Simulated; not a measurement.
Task: These are the eigenvalues of the occupied orbitals of an atom or ion with whole-number occupations (hartree). Method: Dirac Kohn-Sham, LDA (Slater exchange, Perdew-Wang correlation), spin-unpolarised, spherical densities, point nucleus; computed with a radial shooting solver on a logarithmic mesh with Libxc functionals.

1s1/2: -4483.913
2s1/2: -844.2533
2p1/2: -814.6009
2p3/2: -658.0248
3s1/2: -214.5159
3p1/2: -201.0541
3p3/2: -164.7731
3d3/2: -143.6542
3d5/2: -136.3828
4s1/2: -55.26046
4p1/2: -49.16654
4p3/2: -39.59473
4d3/2: -29.95100
4d5/2: -28.20391
4f5/2: -15.50253
4f7/2: -15.03863
5s1/2: -12.34453
5p1/2: -9.93683
5p3/2: -7.59675
5d3/2: -4.08592
5d5/2: -3.73869
6s1/2: -1.80135
6p1/2: -1.10802
6p3/2: -0.74205
7s1/2: -0.14895
5f5/2: -0.09680
5f7/2: -0.05957

Which element is it, and in what charge state? The configuration may be excited. Open shells, if any, are shared by 2j + 1.

Result: Z = 94, plutonium, charge 0: Pu in [Rn] 5f6 7s2. The list shows which subshells hold electrons but not how many an open one holds; the 1s level, -4483.9 hartree, gives Z - s = 94.7 by -(Z - s)^2/2, which with screening and relativity narrows Z to a few neighbours, and the depths of the outer levels then fix element, charge and occupations together.

Cost: the calculation behind this took 0.25 s of wall time on one thread (processor not recorded).
